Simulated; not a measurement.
Consider the redistribution: `CN(C)[Si]N` + `C[N](C)[Ge][OH]` → `CN(C)[Si]N(C)C` + `[NH2][Ge][OH]`.

Gas-phase electronic energies from the program, PBE0-D4/def2-TZVP geometries. CBS: MP2 limit from def2 TZ/QZ plus the TZ coupled-cluster correction, frozen cores. Functionals use def2-TZVPP. For Ge outer-core shells are correlated without core-valence functions, which leaves a few kJ/mol of doubt a bond. Scalar relativity is left out up to krypton. One conformer a species, not always the lowest.

`CN(C)[Si]N`:

```xyz
13

C    -1.200    0.044   -0.113
N     0.153   -0.028    0.376
C     0.223    0.058    1.817
Si    1.640   -0.171   -0.486
N     1.133   -0.124   -2.127
H    -1.644    1.033    0.064
H    -1.251   -0.164   -1.182
H    -1.834   -0.696    0.392
H     1.263   -0.008    2.145
H    -0.188    1.008    2.184
H    -0.339   -0.756    2.294
H     0.215    0.024   -2.515
H     1.830   -0.221   -2.848
```

`C[N](C)[Ge][OH]`:

Z-matrix (Å, degrees):
```
C
N 1 1.437
H 1 1.098 2 111.2
H 1 1.099 2 111.6 3 119.9
H 1 1.092 2 111.8 3 -119.6
C 2 1.443 1 112.7 3 -57.5
Ge 2 1.842 1 129.8 3 122.7
H 6 1.098 2 111.6 1 59.9
H 6 1.094 2 110.3 1 179.8
H 6 1.099 2 111.6 1 -60.4
O 7 1.793 2 101.9 1 1.4
H 11 0.961 7 117.7 2 2.5
```

`CN(C)[Si]N(C)C`:

Cartesian coordinates in Å:
```
C -1.258 -1.913 1.638
N -0.696 -1.060 0.614
C -1.607 -0.832 -0.481
Si 0.973 -0.634 0.778
N 1.167 0.753 -0.238
C 0.203 1.747 -0.641
C 2.516 1.092 -0.632
H -2.098 -1.429 2.152
H -1.624 -2.857 1.214
H -0.498 -2.146 2.389
H -2.450 -0.186 -0.199
H -1.092 -0.378 -1.325
H -2.031 -1.786 -0.821
H 0.040 1.758 -1.728
H -0.754 1.581 -0.150
H 0.555 2.748 -0.358
H 2.635 1.078 -1.723
H 3.222 0.370 -0.211
H 2.796 2.093 -0.277
```

`[NH2][Ge][OH]`:

```xyz
6

N     0.722    0.573    0.291
Ge   -1.099    0.704    0.195
O    -1.473   -0.910   -0.490
H     1.280    1.333    0.648
H     1.293   -0.214    0.019
H    -0.724   -1.486   -0.663
```

| level | ΔE (kJ/mol) | difference from CCSD(T)/CBS |
| --- | --- | --- |
| revPBE-D4 | 14.8 | -2.2 |
| PBE0-D4 | 15.9 | -1.1 |
| r2SCANh-D4 | 16.7 | -0.3 |
| BHLYP-D4 | 16.1 | -0.9 |
| revPBE | 20.3 | 3.3 |
| BLYP | 22.2 | 5.2 |
| BHLYP | 18.5 | 1.5 |
| RPA@PBE/def2-TZVPP | 15.1 | -1.9 |
| CCSD/def2-SVP | 19.0 | 2.0 |
| CCSD/CBS(def2) | 16.8 | -0.2 |
| CCSD(T)/CBS | 17.0 | 0 |

Largest T1 diagnostic among the species: 0.014.

Leaving LDA and LC-ωPBE aside and taking each functional with its dispersion term where it has one, the values, not all of them listed here, spread over 5.3 kJ/mol, from ωB97M-V to B2PLYP. The D4 term adds −3.5 kJ/mol with B3LYP and −2.3 kJ/mol with PBE0; it sums over pairs of atoms, weighted by their polarisabilities, and B3LYP, whose exchange is more repulsive, gets the larger term. From BLYP to BHLYP (50 % exact exchange), in def2-TZVPP and without D4, ΔE moves by −3.6 kJ/mol.

B3LYP here is the variant with VWN-RPA as its local correlation; programs differ in this.

CCSD(T)/CBS has its own doubt, a few kJ/mol and more with outer-core shells, so smaller differences from it don't rank the levels.

Wall-clock times of runs on species here (6 to 19 atoms): revPBE-D4/def2-TZVPP single point (4 runs), 0.75 to 20 s each on 2 to 4 threads, plus one NVIDIA H100 GPU for one of the runs; LC-wPBE/def2-TZVPP single point (4 runs), 1 to 13 s each on 2 to 4 threads, plus one NVIDIA H100 GPU for one of the runs; BHLYP-D4/def2-TZVPP single point (4 runs), 1.1 to 10 s each on 2 to 4 threads, plus one NVIDIA H100 GPU for one of the runs; B97M-V/def2-TZVPP single point (4 runs), 3 to 18 s each on 2 to 4 threads, plus one NVIDIA H100 GPU for one of the runs; PBE0-D4/def2-TZVP relaxation (4 runs), 8 to 56 s each on 2 to 4 threads, plus one NVIDIA H100 GPU for one of the runs; PBE0-D4/def2-TZVP vibrational analysis (3 runs), 29 s to 3.4 min each on 4 threads. They ran on various AMD EPYC and Arm Neoverse processors. The hosts and some GPUs were shared with other jobs. The program was a development build.
